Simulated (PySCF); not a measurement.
Choosing a molecule for a target property.

All species are isolated and taken at one optimised geometry (atoms past krypton carry core potentials, spin–orbit coupling is left out); the electronic structure was computed with PySCF and density fitting.

The conformers computed, where there is a choice (atom-mapped SMILES and torsion angles):
- `[CH3:1][CH+:2][CH:3]=[C:4]([F:5])[F:6]`: C1–C2–C3–C4 180°
- `[CH:1]#[C:2][C@@H:3]([CH3:4])[CH:5]([CH3:6])[CH3:7]`: C2–C3–C5–C6 63°

The conformers of `C[C@H]1[C@@H]2CC[C@H]1C2` aren't listed.

**Question.** Wanted: dipole moment between 1 D and 3.7 D (B3LYP/def2-SVPD) and lowest triplet excitation (Tamm–Dancoff) below 4 eV (TDA B3LYP/def2-SVPD), at PBE0-D3(BJ)/def2-SVP geometries. Which candidate meets both?
A. `[H][Si](C)(C)I`
B. `[F][Cr]([F])([F])([F])=[Se]`
C. `[SiH3]n1c(C#C)ncc1`
D. `[H][Ga]([H])([H])(<-[NH](C)C)<-[NH](C)C`

**Answer.** C. Computed values:
```
                                species  dipole moment  lowest triplet excitation (Tamm–Dancoff)
[H][Ga]([H])([H])(<-[NH](C)C)<-[NH](C)C         0.09 D                                   5.69 eV
                         [H][Si](C)(C)I         2.34 D                                   5.20 eV
                     [SiH3]n1c(C#C)ncc1         3.54 D                                   3.49 eV
            [F][Cr]([F])([F])([F])=[Se]         3.90 D                                   0.95 eV
```

**Question.** Wanted: lowest singlet excitation between 5.5 eV and 7 eV (TDDFT B3LYP/def2-SVPD) and HOMO energy below -7.3 eV (B3LYP/def2-SVPD), at PBE0-D3(BJ)/def2-SVP geometries. Which candidate meets both?
A. `C#C[C@@H](C)C(C)C`
B. `[H][Si](C)(C)I`
C. `C[C@H]1[C@@H]2CC[C@H]1C2`
D. `C#Cc1nccn1[SiH3]`
E. `N#Cc1cccn1[SiH3]`
F. `[F][Cr]([F])([F])([F])=[Se]`
G. `C[CH+]C=C(F)F`

**Answer.** A. Computed values:
```
                    species  lowest singlet excitation  HOMO energy
[F][Cr]([F])([F])([F])=[Se]                    1.57 eV     -9.29 eV
           C#Cc1nccn1[SiH3]                    5.01 eV     -6.40 eV
           N#Cc1cccn1[SiH3]                    5.26 eV     -6.72 eV
              C[CH+]C=C(F)F                    5.37 eV    -14.46 eV
             [H][Si](C)(C)I                    5.59 eV     -7.12 eV
          C#C[C@@H](C)C(C)C                    6.49 eV     -7.39 eV
   C[C@H]1[C@@H]2CC[C@H]1C2                    7.56 eV     -7.89 eV
```

**Question.** Wanted: electronic spatial extent ⟨r²⟩ about the centre of nuclear charge above 1500 bohr² (B3LYP/def2-SVPD) and static isotropic polarisability above 80 au (B3LYP/def2-SVPD), at PBE0-D3(BJ)/def2-SVP geometries. Which candidate meets both?
A. `[H][Ga]([H])([H])(<-[NH](C)C)<-[NH](C)C`
B. `[F][Cr]([F])([F])([F])=[Se]`
C. `CC(C)[C@H](C)C#C`
D. `C#Cc1nccn1[SiH3]`
E. `C[CH+]C=C(F)F`

**Answer.** A. Computed values:
```csv
species,electronic spatial extent ⟨r²⟩ about the centre of nuclear charge,static isotropic polarisability
C[CH+]C=C(F)F,680 bohr²,52.1 au
CC(C)[C@H](C)C#C,865 bohr²,84.2 au
[F][Cr]([F])([F])([F])=[Se],903 bohr²,66.1 au
C#Cc1nccn1[SiH3],1097 bohr²,99.5 au
[H][Ga]([H])([H])(<-[NH](C)C)<-[NH](C)C,1848 bohr²,110.7 au
```

Cost: 8 timed runs behind this (TDDFT B3LYP/def2-SVPD; inputs of 6 to 24 atoms) took 30 s to 6.5 min of wall time each (median 63 s), on 1 to 2 threads of various AMD EPYC, Arm Neoverse and Intel Xeon processors (where recorded). Some hosts were shared, so the times are rough.
